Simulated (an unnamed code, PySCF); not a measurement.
Gas-phase reaction R1 → P1, each structure at its B3LYP-D3(BJ)/def2-TZVP stationary point, reached from a drawn start; harmonic modes at that level show minima.
R1, H6INSi (SMILES N.[SiH3]I) (charge 0, multiplicity 1):
| atom | x (Å) | y (Å) | z (Å) |
|---|---|---|---|
| Si | 0.6287 | 0.6741 | 0.5920 |
| I | 2.0783 | 2.2286 | 1.9573 |
| H | 1.5860 | 0.1225 | -0.3784 |
| H | -0.3797 | 1.5900 | 0.0380 |
| H | 0.1382 | -0.2708 | 1.6065 |
| N | -0.8555 | -0.9173 | -0.8056 |
| H | -0.8612 | -0.6475 | -1.7833 |
| H | -0.5202 | -1.8730 | -0.7504 |
| H | -1.8148 | -0.9067 | -0.4762 |
P1, H6INSi (SMILES I.N[SiH3]) (charge 0, multiplicity 1, Z-matrix in Å and degrees):
```
N
H 1 1.0119
H 1 1.0120 2 109.16
Si 1 1.7517 2 117.44 3 136.90
H 4 1.4766 1 106.83 2 53.64
H 4 1.4766 5 111.46 1 -116.34
H 4 1.4839 5 109.00 6 -120.35
H 1 1.8358 2 101.86 3 -107.20
I 8 1.6723 2 154.75 1 177.89
```

```csv
level,reaction energy (kcal/mol)
HF/def2-QZVPPD,12.46
SVWN5/def2-TZVPPD,9.11
PBE-D3(BJ)/def2-TZVPPD,11.22
PBE-D4/def2-TZVPPD,11.18
revPBE/def2-TZVPPD,11.58
revPBE-D4/def2-TZVPPD,11.19
r2SCAN-D3(BJ)/def2-TZVPPD,10.75
B3LYP/def2-TZVPPD,9.77
PBE0-D3(BJ)/def2-TZVPPD,12.16
BHLYP/def2-TZVPPD,10.83
BHLYP-D4/def2-TZVPPD,11.17
CAM-B3LYP/def2-TZVPPD,9.24
CAM-B3LYP-D4/def2-TZVPPD,9.13
wB97X-V/def2-TZVPPD,11.66
B2PLYP-D3(BJ)/def2-TZVPPD,10.46
MP2/def2-SVPD,11.14
MP2/def2-QZVPPD,10.90
SCS-MP2/def2-SVPD,11.27
CCSD/def2-SVPD,11.60
"CCSD(T)/CBS(def2-TZVPPD, def2-QZVPPD)",11.73
```

P less R. No zero-point or thermal terms; no spin–orbit coupling. One arrangement of each flexible species, with no search for the lowest. No counterpoise correction.

Correlated levels freeze the cores. In cc and def2 sets filled d and f shells under p-block atoms count as core. CBS(a, b) extrapolates the correlation energy as X⁻³ and adds the Hartree–Fock energy of set b.

Programs: unnamed code (Gaussian basis) for Hartree–Fock, density functionals and correlated methods; PySCF for the D3/D4 terms. Each number belongs to the level named beside it. Elements past Kr take the def2 small-core potentials, without spin–orbit coupling.

The unnamed code is a program for electronic structure.
